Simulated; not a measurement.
Values are calculated unless marked as measured or tabulated.
Species: Po52+. Configuration: [Ar] 3d10 4s2 4p1 5p1 (not the ground configuration). Code: a radial shooting solver on a logarithmic mesh with Libxc functionals. Model: scalar-relativistic Kohn-Sham, r2SCAN, spin-polarised, spherical densities, finite nucleus; open shells are filled with parallel spins first (spin-orbit coupling, left out, can overturn this in heavy ions); meta-GGA in the generalised Kohn-Sham scheme; Fermi nuclear charge, rms radius 5.5628 fm.

Local quantities along the radius. ELF = 1/(1 + alpha^2) is the electron localisation function; alpha = (tau - tau_W)/tau_unif compares the Pauli kinetic energy density with that of the uniform gas (summed over spins). tau is taken from the large components.

```
   r/bohr * ELF (the largest magnitude, 0.999, reaches the edge; | marks zero)
 0.001452 |                                                      *
  0.00165 |                                                      *
 0.001875 |                                                      *
 0.002114 |                                                      *
 0.002403 |                                                      *
 0.002731 |                                                      *
 0.003104 |                                                      *
 0.003528 |                                                      *
 0.004009 |                                                      *
 0.004521 |                                                      *
 0.005138 |                                                      *
 0.005839 |                                                      *
 0.006637 |                                                     *
 0.007543 |                                                     *
 0.008573 |                                                    *
 0.009744 |                                                  *
  0.01099 |                                                *
  0.01249 |                                           *
  0.01419 |                                    *
  0.01613 |                            *
  0.01833 |                     *
  0.02083 |                  *
  0.02349 |                 *
   0.0267 |                    *
  0.03035 |                          *
  0.03449 |                                *
   0.0392 |                                      *
  0.04455 |                                        *
  0.05023 |                                        *
  0.05709 |                                     *
  0.06489 |                              *
  0.07375 |                      *
  0.08382 |                 *
  0.09526 |                   *
   0.1074 |                         *
   0.1221 |                                  *
   0.1387 |                                        *
   0.1577 |                                         *
   0.1792 |                                       *
   0.2037 |                                *
   0.2315 |                     *
    0.261 |             *
   0.2967 |             *
   0.3372 |                  *
   0.3832 |              *
   0.4356 |    *
    0.495 |  *
   0.5582 |      *
   0.6344 |                 *
    0.721 |                    *
   0.8195 |             *
   0.9314 |    *
    1.059 |*
    1.193 *
    1.356 *
```

On this mesh the ELF has minima near r = 0.023, 0.084, 0.30, 0.50 bohr, which separate the shells, and maxima near 0.045 (0.75), 0.16 (0.77), 0.34 (0.34), 0.72 (0.39).

Self-consistent cycle (total energy in hartree, residual of the potential): 1: -19980.91905, 1e+02; 2: -20042.06423, 9e+01; 3: -20088.64337, 1e+00; 4: -20088.94309, 7e-01; 5: -20088.91808, 1e-02; 6: -20088.91973, 2e-03; 7: -20088.91997, 2e-04; 8: -20088.91996, 3e-06; 9: -20088.91996, 2e-06.

The run behind this took 0.17 s of wall time on one thread (processor not recorded).
